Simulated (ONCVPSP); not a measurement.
# nickel (Ni): ONCV pseudisation with PBE, scalar-relativistic reference atom.

Input for ONCVPSP 4.0.1:

```
# ATOM AND REFERENCE CONFIGURATION
# atsym  z   nc   nv     iexc    psfile
  Ni 28.00    4    4        4      upf
#
#   n    l    f
    1    0    2.00
    2    0    2.00
    2    1    6.00
    3    0    2.00
    3    1    6.00
    3    2    8.00
    4    0    1.50
    4    1    0.50
#
# PSEUDOPOTENTIAL AND OPTIMIZATION
# lmax
    2
#
#   l,   rc,      ep,       ncon, nbas, qcut
    0    1.65    0.00    4    8    3.90
    1    1.30    0.00    4    7    8.70
    2    1.35    0.00    4    8    9.70
#
# LOCAL POTENTIAL
# lloc, lpopt,  rc(5),   dvloc0
    4    5    1.20    3.00
#
# VANDERBILT-KLEINMAN-BYLANDER PROJECTORs
# l, nproj, debl
    0    1    3.00
    1    2    0.50
    2    2    1.00
#
# MODEL CORE CHARGE
# icmod, fcfact, rcfact
    0    0.00    0.00
#
# LOG DERIVATIVE ANALYSIS
# epsh1, epsh2, depsh
   -4.00    5.00    0.02
#
# OUTPUT GRID
# rlmax, drl
    6.00    0.01
#
# TEST CONFIGURATIONS
# ncnf
    4
# nvcnf
#   n    l    f
    4
    3    1    6.00
    3    2    8.00
    4    0    2.00
    4    1    0.00
#
    4
    3    1    6.00
    3    2    8.00
    4    0    1.00
    4    1    0.00
#
    4
    3    1    6.00
    3    2    8.00
    4    0    0.00
    4    1    0.00
#
    4
    3    1    6.00
    3    2    8.00
    4    0    0.00
    4    1    2.00
#
```

Command:

```bash
oncvpsp.x < Ni.dat > Ni.out
```

The program printed (shortened: citation, most of the input echo, consistency checks and plot data are left out):

```
ONCVPSP  (Optimized Norm-Conservinng Vanderbilt PSeudopotential)
scalar-relativistic version 4.0.1

#   n    l    f        energy (Ha)
    1    0    2.00    -3.0183161E+02
    2    0    2.00    -3.6118240E+01
    2    1    6.00    -3.1078234E+01
    3    0    2.00    -4.1198017E+00
    3    1    6.00    -2.6620252E+00
    3    2    8.00    -3.6373934E-01
    4    0    1.50    -2.3192487E-01
    4    1    0.50    -6.2857252E-02

Reference configufation results
  iterations    34
  all-electron total energy (Ha)   -1.52045438D+03

Begin loop to  construct optimized pseudo wave functions
and semi-local pseudopoentials for all angular momenta

Calculating optimized projector #   1

 for l=   0

    Fraction of norm inside rc  0.128816
    Optimizing pswf for qcut=   3.89 a_B^-1,  ecut=   7.58 Ha

optimize: ERROR ps0norm > uunorm, code will stop
```

The run stopped because the continuity conditions at rc already need more norm inside rc than the all-electron wave has, so norm conservation cannot be met.

The run took about 0.39 s on one core of a shared server CPU.
